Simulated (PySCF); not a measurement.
Isomers C6H6OP2:

A. SMILES CC(=O)c1pcccp1
B. SMILES Cc1pcpcc1C=O
C. `C1(C)=PC(C=O)=CP=C1`

Spectrum 1. 1H NMR (300 MHz, computed): δ 9.49 (m, 2H), 8.29 (m, 1H), 2.94 (s, 3H). 13C{1H} NMR (computed): δ 207.7 (C), 202.2 (C), 163.7 (CH), 137.3 (CH), 29.0 (CH3).

Spectrum 2. 1H NMR (300 MHz, computed): δ 10.64 (m, 1H), 10.32 (m, 1H), 9.78 (m, 1H), 3.21 (m, 3H). 13C{1H} NMR (computed): δ 196.1 (CH), 183.2 (C), 175.3 (C), 170.4 (CH), 166.1 (CH), 30.7 (CH3).

Spectrum 3. 1H NMR (300 MHz, computed): δ 11.11 (m, 1H), 10.51 (m, 1H), 9.58 (m, 1H), 3.62 (m, 3H). 13C{1H} NMR (computed): δ 202.9 (CH), 202.7 (CH), 185.1 (C), 173.3 (CH), 137.0 (C), 32.5 (CH3).

Non-relativistic Hamiltonian, gas phase, single conformer, averaged over atoms made equivalent by symmetry, fast rotation or ring inversion. Shielding tensors at PBE0/pcSseg-1 (GIAO); GFN2-xTB geometry; PySCF 2.14.

Scale: 1H, 13C against TMS (reference shieldings calculated alike). Splittings of carbon signals by F and P are missing where no couplings were computed. Where no couplings were computed, multiplicities follow the n + 1 count of equivalent neighbours, and m marks all less simple cases (inequivalent or close neighbours, rings, F or P nearby). Shifts are as computed. Against solution values, carbons near 30 ppm lie about +3 ppm off and those near 130 ppm about +5 ppm. Of 1211 compounds with measured shifts, 218 miss one by over three times the rms of a fit or turn the order of signals round; such compounds aren't used in these exercises.

Question: Which spectrum belongs to which compound?

Answer: 1–A, 2–C, 3–B.

- Spectrum 1 (A): 5 13C signals; δC 202.2 is a ketone carbonyl carbon; δC 137.3 is an aromatic CH.
- Spectrum 2 (C): 6 13C signals; δC 196.1 is an aldehyde carbonyl carbon; δC 30.7 is a methyl carbon on an aromatic ring.
- Spectrum 3 (B): 6 13C signals; δC 202.7 is an aldehyde carbonyl carbon; δC 32.5 is a methyl carbon on an aromatic ring.

Time and hardware: 3 timed runs behind this (PBE0/pcSseg-1 NMR shielding; inputs of 15 atoms) took 38 s to 1.7 min of wall time each, on one thread of Arm Neoverse V1 or Arm Neoverse V2 (where recorded). Some hosts were shared, so the times are rough.
